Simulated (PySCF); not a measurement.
These 3 structures share the formula C6H4F4. Level of theory: PBE0-D3(BJ)/def2-SVP geometry optimisation, gas phase in PySCF 2.14.0. Energies are electronic, without zero-point or thermal terms, for one conformer each. No frequencies were run at this level. Point groups hold within 0.08 Å.

Problem. Order them by energy at this level, lowest first, and give relative energies in kcal/mol.
A. `[CH2:1]=[CH:2]/[C:3](=[CH:4]/[F:5])[C:6]([F:7])=[C:8]([F:9])[F:10]` with C1–C2–C3–C4 176°, C2–C3–C6–F7 -46°
B. `[F:1][C:2]1=[CH:3][CH2:4][C@@H:5]1[C:6]([F:7])=[C:8]([F:9])[F:10]` with C4–C5–C6–F7 -51°
C. `FC1=C(C(F)(F)F)C=CC1`

Solution. C (0.0), A (46.1), B (47.4).

As drawn, the highest has a four-membered ring, which the lowest lacks. Neighbours under 2.5 kcal/mol apart (C=C/C(=C/F)C(F)=C(F)F and FC1=CC[C@@H]1C(F)=C(F)F) can change places with a better method, another conformer or zero-point energy.

```csv
SMILES,E (Eh),E rel (kcal/mol),dipole (D),point group,"A, B, C (MHz)"
FC1=C(C(F)(F)F)C=CC1,-629.28299,0.0,3.37,C1,"2146, 1121, 848.8"
C=C/C(=C/F)C(F)=C(F)F,-629.20954,46.1,2.13,C1,"1596, 1167, 784.8"
FC1=CC[C@@H]1C(F)=C(F)F,-629.20751,47.4,1.98,C1,"2363, 780.5, 769.9"
```

Timing: 3 timed runs behind this (PBE0-D3(BJ)/def2-SVP geometry optimisation; inputs of 14 atoms) needed 62 s to 2.4 min of wall time each, on one thread of Arm Neoverse V1 or Arm Neoverse V2 (where recorded). Some hosts were shared, so the times are rough.
